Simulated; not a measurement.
Program: an electronic-structure code.

Input file:

```yaml
crystal:
  periodic: [false, false, false]
  atoms:
    - { symbol: "N", position_ang: [0.257264, 1.335558, -1.017131] }
    - { symbol: C, position_ang: [0.04351, 0.801598, 0.121544] }
    - { symbol: Si, position_ang: [-0.104663, -1.086859, 0.136727] }
    - { symbol: F, position_ang: [-0.370715, -1.565943, 1.675187] }
    - { symbol: H, position_ang: [0.326739, 2.36096, -0.954358] }
    - { symbol: H, position_ang: [-0.054251, 1.385018, 1.062675] }
    - { symbol: H, position_ang: [1.160501, -1.708605, -0.332374] }
    - { symbol: H, position_ang: [-1.258385, -1.521718, -0.692261] }
basis:
  gaussian: { orbitals: def2-SVP }
hamiltonian:
  xc: b3lyp
md:
  timestep: 0.25
  n_steps: 25
  ensemble: nvt_langevin
  temperature: 1000.0
  initial_velocities: maxwell_boltzmann
  seed: 491268
  friction: 0.5
  masses: [{ species: "N", mass: 0.0 }]
scf:
  lower_state_search: "off"
```

Command:

```bash
$ dft run input.yaml --threads 1 --pin off --max-ram 2048MiB --backend cpu --events-out ev --progress --plain --runs-dir out
```

Task: Does this input run?

Result: The input was rejected before any iteration.

```
Error: invalid value for `md.masses[].mass`: must be finite and > 0; got 0 u
```

Cost: the B3LYP/def2-SVP dynamics run behind this (8 atoms in its input) lasted 0.04 s of wall time on one thread of Arm Neoverse N1. The host was shared, and the program was a development build.
